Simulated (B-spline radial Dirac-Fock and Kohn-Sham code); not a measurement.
## Es⁷⁺: photoemission with 355 eV photons

System: Es⁷⁺ in the configuration [Rn] 5f6.

These are calculated numbers from an atomic code on a B-spline grid; the model is the independent-particle Dirac-Slater model, thresholds from Dirac-Fock. The asymmetry parameter β is from the dipole term alone. Kinetic energies are from the vacuum level. Open shells are spread statistically over j, without multiplet splitting.

```
  subshell  electrons  binding (eV)  kinetic (eV)  σ (kb)      β
O4 (5d3/2)          4         263.4         91.65    97.6  -0.60
O5 (5d5/2)          6         249.4         105.6     172  -0.80
O6 (5f5/2)       2.57         115.2         239.8    83.3  -0.34
O7 (5f7/2)       3.43         112.9         242.1     122  -0.24
   P1 (6s)          2         166.0         189.0    22.4   0.57
P2 (6p1/2)          2         135.8         219.2    19.5   0.13
P3 (6p3/2)          4         115.8         239.2    63.2   0.01
```

Branching ratios of the spin-orbit partners (statistical value in brackets): 5d 1.76 (1.50), 5f 1.46 (1.33), 6p 3.24 (2.00).
